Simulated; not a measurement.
A set of 12 reactions (ligand exchange), with CCSD(T)/CBS values in kJ/mol:

| reaction | ΔE |
| --- | --- |
| `O[SiH2]/C=C/Cl` + `C=C[SiH2]N` → `C=C[SiH2]N[SiH2]O` + `C=CCl` | -67.9 |
| `C=CN([SiH2]Cl)[SiH2]Cl` + `O[SiH](Cl)Cl` → `Cl[SiH2]O[SiH](Cl)Cl` + `C=CN[SiH2]Cl` | -57.4 |
| `[F][GeH3]` + `CCN` → `CC[NH][GeH3]` + H–F | 47.1 |
| `C[SiH2]B(C)C` + CH₃SH → `CSB(C)C` + `C[SiH3]` | -122.1 |
| `F[Si](F)(F)[SiH](Cl)Cl` + `[NH2][GeH2][Cl]` → `[Cl][GeH2][NH][SiH](Cl)Cl` + `F[SiH](F)F` | -100.1 |
| `[SiH3][SiH]1[AlH][S]1` + `N[SiH2][SeH]` → `N[SiH2][Se][SiH3]` + `[AlH]1[SiH2][S]1` | -54.8 |
| `NC[SiH2][GeH3]` + `N[SiH](O)O` → `O[SiH](O)[NH][GeH3]` + `NC[SiH3]` | 8.4 |
| `OBBS` + `OCS` → `OBSCO` + `BS` | -107.8 |
| `[AlH2]/[CH]=C/Cl` + `CCO` → `CC[O][AlH2]` + `C=CCl` | -119.1 |
| `O[SiH2]SC[SiH3]` + `COB(O)F` → `COB(F)O[SiH3]` + `CS[SiH2]O` | -100.4 |
| `FB(F)C[SiH3]` + `CC(=O)O` → `CC(=O)OB(F)F` + `C[SiH3]` | -66.6 |
| `C=C=C([SiH3])Cl` + `CC[SeH]` → `CC[Se][SiH3]` + `C=C=CCl` | -47.0 |

Computed with an electronic-structure code on PBE0-D4/def2-TZVP structures; ΔE is electronic, products minus reactants. CCSD(T)/CBS is the MP2 limit (def2-TZVPP, def2-QZVPP) plus CCSD(T) − MP2 in def2-TZVPP, frozen cores. This one scheme is used for every species. Double bonds are as drawn, so ΔE can hold a change between cis and trans. DFT in def2-TZVPP. B3LYP here is the variant with VWN-RPA as its local correlation; programs differ in this. For Ge, Se outer-core shells are correlated without core-valence functions, which leaves a few kJ/mol of doubt a bond. Scalar relativity is left out up to krypton. One conformer a species, not always the lowest.

Give the mean, mean absolute and largest difference (level minus CCSD(T)/CBS, kJ/mol) for: PBE-D4, r2SCAN-D4, PBE0-D4, B3LYP-D4, ωB97X-V, PBE, r2SCAN, HF/def2-TZVPP, MP2/def2-TZVPP, SCS-MP2/def2-TZVPP, HF/def2-QZVPP, MP2/def2-QZVPP, SCS-MP2/def2-QZVPP, CCSD/CBS(def2). (An estimate is asked.)

The calculation gave: 
```
             level  mean  mean absolute  largest
            PBE-D4   9.5            9.5     30.2
         r2SCAN-D4   2.5            4.7     13.9
           PBE0-D4   6.1            6.4     19.3
          B3LYP-D4   1.6            4.2     12.7
           ωB97X-V   2.3            3.6     14.4
               PBE  10.1           10.5     33.0
            r2SCAN   2.7            5.2     15.7
     HF/def2-TZVPP  -6.5           12.4     28.7
    MP2/def2-TZVPP  -3.2            4.3    -11.2
SCS-MP2/def2-TZVPP  -3.4            5.1    -12.3
     HF/def2-QZVPP  -6.8           13.5     30.9
    MP2/def2-QZVPP  -3.4            4.1    -10.8
SCS-MP2/def2-QZVPP  -3.5            4.8    -10.6
    CCSD/CBS(def2)  -0.7            2.1     -4.7
```

The largest T1 diagnostic in the set is 0.016, for `OBBS` (customary mark 0.02).

CCSD(T)/CBS is a level of theory with its own doubt, and the functionals carry their triple-zeta basis error, so these figures describe this set and don't rank the functionals.

Wall times of runs on species here (2 to 16 atoms): PBE-D4/def2-TZVPP single point (46 runs), 0.2 to 8.5 s each on 2 to 4 threads, plus one NVIDIA H100 GPU for 6 of the runs; B3LYP-D4/def2-TZVPP single point (46 runs), 0.25 to 11 s each on 2 to 4 threads, plus one NVIDIA H100 GPU for 6 of the runs; wB97X-V/def2-TZVPP single point (46 runs), 0.4 to 18 s each on 2 to 4 threads, plus one NVIDIA H100 GPU for 6 of the runs; MP2/def2-QZVPP single point (39 runs), 4 to 57 s each on 2 to 4 threads, plus one NVIDIA H100 GPU for 7 of the runs; PBE0-D4/def2-TZVP relaxation (46 runs), 0.76 s to 2.7 min each on 2 to 4 threads, plus one NVIDIA H100 GPU for 7 of the runs; PBE0-D4/def2-TZVP vibrational analysis (33 runs), 1.2 s to 5.3 min each on 2 to 4 threads, plus one NVIDIA H100 GPU for 3 of the runs. They ran on various AMD EPYC, Arm Neoverse and Intel Xeon processors (where recorded). Some hosts and some GPUs were shared with other jobs. The program was a development build.
